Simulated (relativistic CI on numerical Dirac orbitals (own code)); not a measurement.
Sensitivity of the levels of Lv⁴⁹⁺ to α and to the nuclear radius

Computed by Dirac-Coulomb-Breit CI, separate exchange-only KLI orbitals for each configuration, derivatives by finite differences, unscaled Slater integrals, QED left out (own radial code, finite nucleus).

CI space (outside the closed core [Kr] 4d10 4f14): 5s²5p⁵, 5s²5p⁴5d, 5s5p⁶, 5s²5p³5d², 5s²5p⁴5f, 5s5p⁵5d, 5s²5p³5f², 5s5p⁵5f. Levels of other configurations are missing.

With x = (α/α₀)² − 1 an excitation energy changes as ω = ω₀ + qx; K = 2q/ω₀ is the relative enhancement. Terms are leading LS components, so labels can repeat. The field-shift factor is F = δν/δ⟨r²⟩ for the transition from the lowest level.

Lowest level 5s²5p⁵ ²P°3/2.

```
           Level  ω₀ (cm⁻¹)   q (cm⁻¹)  F (GHz/fm²)
  5s²5p⁴5d ²D3/2    1454136      89860          495
  5s²5p⁴5d ⁴D5/2    1481397      98330          496
  5s²5p⁴5d ⁴P1/2    1485473      98390          449
  5s²5p⁴5d ²F7/2    1492238      91090          487
  5s²5p⁴5d ²D3/2    1561041      96490          501
  5s²5p⁴5d ²F7/2    1888172     531700          707
  5s²5p⁴5d ⁴F9/2    1894218     531100          703
  5s²5p⁴5d ²P1/2    1937970     546800          538
  5s²5p⁴5d ²D5/2    1998857     532400          734
  5s²5p⁴5d ²P3/2    2053240     540300          703
  5s²5p⁴5d ²D5/2    2083898     544000          670
   5s²5p⁵ ²P°1/2    2709328  5.061e+06       -13500
5s²5p³5d² ⁴F°3/2    2927949     207800          896
```

At this charge energies of transitions that change n are usually good to better than 1 %, and those within a shell (Δn = 0) to a few per cent.

Q: Which transition from the lowest level has the largest |K|?

A: 5s²5p⁵ ²P°1/2 at 2709328 cm⁻¹, K = 3.74.
